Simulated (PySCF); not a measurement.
Screening by computed properties: pick the candidate that meets the target.

All species are isolated and taken at one optimised geometry, non-relativistic unless stated; the electronic structure was computed with PySCF and density fitting.

The conformers computed, where there is a choice (atom-mapped SMILES and torsion angles):
- `[CH3:1][O:2][SiH:3]([O:4][CH3:5])[N:6]([SiH3:7])[SiH3:8]`: C1–O2–Si3–O4 173°, O2–Si3–O4–C5 162°, O2–Si3–N6–Si7 130°

The conformers of `CO[SiH2]OCS(=O)(=O)O` aren't listed.

(1) Wanted: lowest singlet excitation above 7.5 eV (TDDFT wB97X-D/def2-SVPD) and HOMO energy below -9.2 eV (wB97X-D/def2-SVPD), at PBE0-D3(BJ)/def2-SVP geometries. Which candidate meets both?
A. `CO[SiH](OC)N([SiH3])[SiH3]`
B. `CO[SiH2]OCS(=O)(=O)O`
C. `[OH][Al]([OH])[OH]`
D. `c1ccpcc1`

Answers

(1) B. Computed values:
| species | lowest singlet excitation | HOMO energy |
| --- | --- | --- |
| c1ccpcc1 | 4.87 eV | -8.87 eV |
| CO[SiH](OC)N([SiH3])[SiH3] | 6.72 eV | -9.58 eV |
| [OH][Al]([OH])[OH] | 7.23 eV | -11.16 eV |
| CO[SiH2]OCS(=O)(=O)O | 7.84 eV | -10.53 eV |

Time and hardware: 4 timed runs behind this (TDDFT wB97X-D/def2-SVPD; inputs of 7 to 21 atoms) needed 6 s to 18 min of wall time each, on one thread of various AMD EPYC and Intel Xeon processors (where recorded). Some hosts were shared with other jobs, which can slow a run.
